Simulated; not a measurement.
Values are calculated unless marked as measured or tabulated.
Task: All-electron atom: Po40+ in [Kr] 4d8. Code: a radial shooting solver on a logarithmic mesh with Libxc functionals. Model: Dirac Kohn-Sham, PBE, spin-unpolarised, spherical densities, point nucleus; open shells are shared between the two j in proportion to 2j + 1.

Spin-orbit splittings of the eigenvalues, e(l+1/2) - e(l-1/2), with zeta = 2 splitting/(2l+1) and mean radii in bohr:

shell  occ.  splitting (eV)  zeta (eV)  <r> j=l-1/2  <r> j=l+1/2
2p        6            2456       1638      0.05292      0.06209
3p        6           561.1      374.1       0.1576       0.1737
3d       10           118.6      47.44       0.1506       0.1554
4p        6           170.3      113.5       0.3414       0.3669
4d        8           35.15      14.06       0.3565       0.3636
5p        0               ?          ?       0.6132       0.6471

Estimate the 5p splitting.

Result: 68.47 eV (zeta = 45.65 eV).

Cost: the calculation behind this took 0.16 s of wall time on one thread (processor not recorded).
